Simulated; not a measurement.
The gradient vanishes at this geometry of CH3FSi.

```xyz
6

C      1.3703    -0.6445    -0.1743
Si    -0.5248    -0.0484    -0.0346
F      2.1126     0.3922     0.2073
H     -0.8178     0.3424     1.3839
H     -1.4020    -1.1790    -0.4532
H     -0.7383     1.1371    -0.9290
```
Charge 0, spin multiplicity 1.

**Question.** Is this stationary point a minimum or a saddle point for PBE/def2-TZVP, restricted? Give the evidence from the Hessian.

**Answer.** First-order saddle, 164i cm⁻¹. Vibrational wavenumbers (cm⁻¹): 164i, 240, 334, 510, 636, 822, 880, 902, 1116, 2128, 2146, 2197. The lowest imaginary mode moves mainly H6, H4, H5. Stepping along it and relaxing lowers the energy by 1.28 kcal/mol: the bonds are kept (that point against this one: sorted bond angles differing by up to 13°; F–C–Si–H torsions 0/124° against 60/180°), and the point group is then Cs (minimum). Another start of this set ends 109.5 kcal/mol lower than the final point (C[Si]F; Cs). The multiplicity was held at 1; other spin states were not compared, and one may lie lower.
